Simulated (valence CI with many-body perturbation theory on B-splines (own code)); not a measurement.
# Which ion has this spectrum?

A relativistic CI+MBPT calculation for an atom or ion with 32 electrons gives these levels (× 10³ cm⁻¹):

| J | Parity | E | g |
| --- | --- | --- | --- |
| 0 | even | 0.00 |  |
| 1 | even | 5818.5 | 1.49 |
| 2 | even | 5872.2 | 1.16 |
| 2 | odd | 7395.3 | 1.50 |
| 1 | odd | 7582.6 | 1.12 |
| 2 | odd | 8036.5 | 0.75 |
| 1 | odd | 8305.1 | 0.84 |
| 2 | odd | 9271.2 | 1.28 |
| 3 | odd | 9289.6 | 1.10 |
| 1 | even | 9630.8 | 0.47 |
| 2 | even | 9688.4 | 1.10 |
| 3 | even | 10830 | 1.33 |
| 2 | even | 10940 | 1.04 |
| 3 | even | 11611 | 0.81 |

The energies are calculated, and their last digits are not significant.

Q: Which is it?
A. Rf72+
B. Mt77+
C. Sg74+
D. Bh75+

A: D. Bh75+, ground level (4s^2 4p1/2^2) J=0.

Timing: the calculation behind this took 2.6 min on one thread of Arm Neoverse V1. The host was shared with other jobs.
